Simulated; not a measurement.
Relaxation of ClH5O2Si2 (intended: SMILES O[Si](O)([SiH3])Cl; torsions set: H6-O1-Si2-Cl5 = -60 deg, Cl5-Si2-O3-H7 = -60 deg, Cl5-Si2-Si4-H8 = -60 deg). Method: PBE/def2-TZVP, restricted.

Input:
```yaml
crystal:
  periodic: [false, false, false]
  atoms:
    - { symbol: O, position_ang: [-0.4899, 0.2123, 2.0077] }
    - { symbol: Si, position_ang: [0.0451, 0.5484, 0.4119] }
    - { symbol: O, position_ang: [1.7425, 0.8054, 0.4185] }
    - { symbol: Si, position_ang: [-0.4461, -1.178, -0.9188] }
    - { symbol: Cl, position_ang: [-0.9209, 2.2655, -0.2971] }
    - { symbol: H, position_ang: [-0.2428, 1.0165, 2.5302] }
    - { symbol: H, position_ang: [1.9722, 0.9921, -0.5265] }
    - { symbol: H, position_ang: [-1.9005, -1.3936, -0.9186] }
    - { symbol: H, position_ang: [0.2314, -2.3845, -0.4217] }
    - { symbol: H, position_ang: [0.009, -0.8841, -2.2856] }
basis:
  gaussian: { orbitals: def2-TZVP }
hamiltonian:
  xc: pbe
magnetization:
  spin_polarized: false
relax:
  f_tol: 0.004
  max_steps: 150
  escape_saddle: false
```

Output:

```
[...]
integrals: 0.14 GiB planned
1282 factors; their error is unknown
mean field: 0.86 GiB planned
mean field -32442.61641454 eV, -1192.2441628392 hartree, gradient 1.0e-5 eV, S^2 0.000000; 0 other end points of the search recorded, 0 dependent functions left out
the calculation of the forces begins
reference -32442.61646068 eV, -1192.2441645346 hartree; 33, 33 occupied and 170, 170 virtual orbitals, 1282 factors
relax step   5: F+E_penalty+E_count = -32442.61641454 eV  Δ(F+E_penalty+E_count) = -1.181e-2 eV  max|allowed force component| = 2.938e-1 eV/Å  Δτ_max = 0.1590 Å  (30 SCF iters, accepted)
these checks for a lower state are left out or cut short: starts, cluster_reference, orbital_swaps, neighbouring_geometries, increment
integrals: 0.14 GiB planned
1282 factors; their error is unknown
mean field: 0.87 GiB planned
mean field -32442.63420643 eV, -1192.2448166791 hartree, gradient 1.6e-5 eV, S^2 0.000000; 0 other end points of the search recorded, 0 dependent functions left out
the calculation of the forces begins
reference -32442.63425232 eV, -1192.2448183656 hartree; 33, 33 occupied and 170, 170 virtual orbitals, 1282 factors
relax step   6: F+E_penalty+E_count = -32442.63420643 eV  Δ(F+E_penalty+E_count) = -1.779e-2 eV  max|allowed force component| = 8.263e-2 eV/Å  Δτ_max = 0.0733 Å  (30 SCF iters, accepted)
these checks for a lower state are left out or cut short: starts, cluster_reference, orbital_swaps, neighbouring_geometries, increment
integrals: 0.14 GiB planned
1282 factors; their error is unknown
mean field: 0.87 GiB planned
mean field -32442.63499503 eV, -1192.2448456597 hartree, gradient 1.4e-5 eV, S^2 0.000000; 0 other end points of the search recorded, 0 dependent functions left out
the calculation of the forces begins
reference -32442.63504095 eV, -1192.2448473472 hartree; 33, 33 occupied and 170, 170 virtual orbitals, 1282 factors
relax step   7: F+E_penalty+E_count = -32442.63499503 eV  Δ(F+E_penalty+E_count) = -7.886e-4 eV  max|allowed force component| = 1.158e-1 eV/Å  Δτ_max = 0.0278 Å  (31 SCF iters, accepted)
these checks for a lower state are left out or cut short: starts, cluster_reference, orbital_swaps, neighbouring_geometries, increment
integrals: 0.14 GiB planned
1282 factors; their error is unknown
mean field: 0.86 GiB planned
mean field evaluation 64: about -32442.6370 eV, gradient 2.4e-1 eV
mean field -32442.63701632 eV, -1192.2449199404 hartree, gradient 1.5e-5 eV, S^2 0.000000; 0 other end points of the search recorded, 0 dependent functions left out
the calculation of the forces begins
reference -32442.63706237 eV, -1192.2449216330 hartree; 33, 33 occupied and 170, 170 virtual orbitals, 1282 factors
relax step   8: F+E_penalty+E_count = -32442.63701632 eV  Δ(F+E_penalty+E_count) = -2.021e-3 eV  max|allowed force component| = 1.829e-2 eV/Å  Δτ_max = 0.0728 Å  (30 SCF iters, accepted)
these checks for a lower state are left out or cut short: starts, cluster_reference, orbital_swaps, neighbouring_geometries, increment
integrals: 0.14 GiB planned
1282 factors; their error is unknown
mean field: 0.86 GiB planned
mean field -32442.63555962 eV, -1192.2448664079 hartree, gradient 1.5e-5 eV, S^2 0.000000; 0 other end points of the search recorded, 0 dependent functions left out
the calculation of the forces begins
reference -32442.63560585 eV, -1192.2448681067 hartree; 33, 33 occupied and 170, 170 virtual orbitals, 1282 factors
relax step   9: F+E_penalty+E_count = -32442.63555962 eV  Δ(F+E_penalty+E_count) = +1.457e-3 eV  max|allowed force component| = 2.718e-1 eV/Å  Δτ_max = 0.0869 Å  (30 SCF iters, rejected (line search))
these checks for a lower state are left out or cut short: starts, cluster_reference, orbital_swaps, neighbouring_geometries, increment
integrals: 0.14 GiB planned
1282 factors; their error is unknown
mean field: 0.86 GiB planned
mean field -32442.63747179 eV, -1192.2449366789 hartree, gradient 1.4e-5 eV, S^2 0.000000; 0 other end points of the search recorded, 0 dependent functions left out
the calculation of the forces begins
reference -32442.63751789 eV, -1192.2449383731 hartree; 33, 33 occupied and 170, 170 virtual orbitals, 1282 factors
relax step  10: F+E_penalty+E_count = -32442.63747179 eV  Δ(F+E_penalty+E_count) = -4.555e-4 eV  max|allowed force component| = 1.173e-2 eV/Å  Δτ_max = 0.0300 Å  (30 SCF iters, accepted)
these checks for a lower state are left out or cut short: starts, cluster_reference, orbital_swaps, neighbouring_geometries, increment
integrals: 0.14 GiB planned
1282 factors; their error is unknown
mean field: 0.86 GiB planned
mean field -32442.63753240 eV, -1192.2449389060 hartree, gradient 1.4e-5 eV, S^2 0.000000; 0 other end points of the search recorded, 0 dependent functions left out
the calculation of the forces begins
reference -32442.63757854 eV, -1192.2449406016 hartree; 33, 33 occupied and 170, 170 virtual orbitals, 1282 factors
relax step  11: F+E_penalty+E_count = -32442.63753240 eV  Δ(F+E_penalty+E_count) = -6.060e-5 eV  max|allowed force component| = 1.082e-2 eV/Å  Δτ_max = 0.0173 Å  (31 SCF iters, accepted)
these checks for a lower state are left out or cut short: starts, cluster_reference, orbital_swaps, neighbouring_geometries, increment
integrals: 0.14 GiB planned
1282 factors; their error is unknown
mean field: 0.86 GiB planned
mean field evaluation 96: about -32442.6375 eV, gradient 1.4e-5 eV
mean field -32442.63749584 eV, -1192.2449375625 hartree, gradient 1.4e-5 eV, S^2 0.000000; 0 other end points of the search recorded, 0 dependent functions left out
the calculation of the forces begins
reference -32442.63754198 eV, -1192.2449392582 hartree; 33, 33 occupied and 170, 170 virtual orbitals, 1282 factors
relax step  12: F+E_penalty+E_count = -32442.63749584 eV  Δ(F+E_penalty+E_count) = +3.656e-5 eV  max|allowed force component| = 1.820e-2 eV/Å  Δτ_max = 0.0111 Å  (32 SCF iters, rejected (line search))
these checks for a lower state are left out or cut short: starts, cluster_reference, orbital_swaps, neighbouring_geometries, increment
integrals: 0.14 GiB planned
1282 factors; their error is unknown
mean field: 0.87 GiB planned
mean field -32442.63756361 eV, -1192.2449400530 hartree, gradient 1.4e-5 eV, S^2 0.000000; 0 other end points of the search recorded, 0 dependent functions left out
the calculation of the forces begins
reference -32442.63760976 eV, -1192.2449417489 hartree; 33, 33 occupied and 170, 170 virtual orbitals, 1282 factors
relax step  13: F+E_penalty+E_count = -32442.63756361 eV  Δ(F+E_penalty+E_count) = -3.121e-5 eV  max|allowed force component| = 4.546e-3 eV/Å  Δτ_max = 0.0042 Å  (32 SCF iters, accepted)
these checks for a lower state are left out or cut short: starts, cluster_reference, orbital_swaps, neighbouring_geometries, increment
integrals: 0.14 GiB planned
1282 factors; their error is unknown
mean field: 0.87 GiB planned
mean field -32442.63756581 eV, -1192.2449401339 hartree, gradient 2.5e-5 eV, S^2 0.000000; 0 other end points of the search recorded, 0 dependent functions left out
the calculation of the forces begins
reference -32442.63761196 eV, -1192.2449418298 hartree; 33, 33 occupied and 170, 170 virtual orbitals, 1282 factors
relax step  14: F+E_penalty+E_count = -32442.63756581 eV  Δ(F+E_penalty+E_count) = -2.202e-6 eV  max|allowed force component| = 2.896e-3 eV/Å  Δτ_max = 0.0010 Å  (22 SCF iters, accepted)
integrals: 0.14 GiB planned
1282 factors; their error is unknown
mean field: 0.87 GiB planned
mean field evaluation 128: about -32442.6376 eV, gradient 2.4e-4 eV
mean field -32442.63756581 eV, -1192.2449401339 hartree, gradient 2.4e-5 eV, S^2 0.000000; 1 other end points of the search recorded, 0 dependent functions left out
the calculation of the forces begins
reference -32442.63761196 eV, -1192.2449418298 hartree; 33, 33 occupied and 170, 170 virtual orbitals, 1282 factors
Total energy: -32442.63761196 eV, -1192.2449418298 hartree
Atom 0 at    -0.423369     0.256167     1.904190 Å, force    -0.000475    -0.000004    -0.000088 eV/Å
Atom 1 at     0.094833     0.557476     0.371436 Å, force    -0.002150    -0.002896    -0.000004 eV/Å
Atom 2 at     1.725670     0.851885     0.421541 Å, force     0.000762     0.001197     0.000510 eV/Å
Atom 3 at    -0.531318    -1.281566    -0.937468 Å, force    -0.000044    -0.000261     0.000041 eV/Å
Atom 4 at    -0.802057     2.276318    -0.416487 Å, force     0.001126     0.000160     0.000602 eV/Å
Atom 5 at    -0.151809     0.885877     2.592709 Å, force     0.000288     0.000725    -0.000138 eV/Å
Atom 6 at     2.067630     1.466909    -0.246515 Å, force     0.000591     0.000804    -0.000713 eV/Å
Atom 7 at    -2.017365    -1.439236    -0.929942 Å, force     0.000007     0.000121    -0.000074 eV/Å
Atom 8 at     0.107901    -2.529995    -0.418845 Å, force     0.000049    -0.000012     0.000019 eV/Å
Atom 9 at    -0.070116    -1.043834    -2.340620 Å, force    -0.000153     0.000167    -0.000155 eV/Å
Dipole moment:     0.220289     0.124435     0.007414 e Å
```

Vibrations at the relaxed geometry, end of the output:

```
Atom 1 at     0.094833     0.557476     0.371436 Å, force    -0.002154    -0.002740     0.000034 eV/Å
Atom 2 at     1.725670     0.851885     0.421541 Å, force     0.000777     0.001205     0.000530 eV/Å
Atom 3 at    -0.531319    -1.281565    -0.937468 Å, force    -0.000057    -0.000411     0.000024 eV/Å
Atom 4 at    -0.802057     2.276318    -0.416487 Å, force     0.001183     0.000117     0.000624 eV/Å
Atom 5 at    -0.151809     0.885877     2.592709 Å, force     0.000275     0.000691    -0.000075 eV/Å
Atom 6 at     2.067630     1.466909    -0.246515 Å, force     0.000507     0.000745    -0.000828 eV/Å
Atom 7 at    -2.017364    -1.439237    -0.929942 Å, force    -0.000008     0.000161    -0.000095 eV/Å
Atom 8 at     0.107901    -2.529995    -0.418845 Å, force     0.000063     0.000019    -0.000001 eV/Å
Atom 9 at    -0.070116    -1.043834    -2.340620 Å, force    -0.000095     0.000206    -0.000111 eV/Å
Dipole moment:     0.220283     0.124435     0.007417 e Å
Vibrations: 94.49 101.57 135.22 189.98 196.40 245.88 253.85 329.42 418.32 486.08 501.32 534.72 780.38 801.05 825.34 880.36 900.62 904.18 934.71 2159.94 2174.44 2180.27 3731.43 3757.33 cm⁻¹, zero-point energy 1.457888 eV
```

Outcome: the intended bonds are there; minimum. Bonds are judged by distance (1.2 times the sum of covalent radii, 1.32 for bridging hydrogen, 1.5 where pieces are held stiffly; atoms across a flat four-ring of two O, N, S or halogen bridges, and doubly bridged s-block atoms, are not joined).
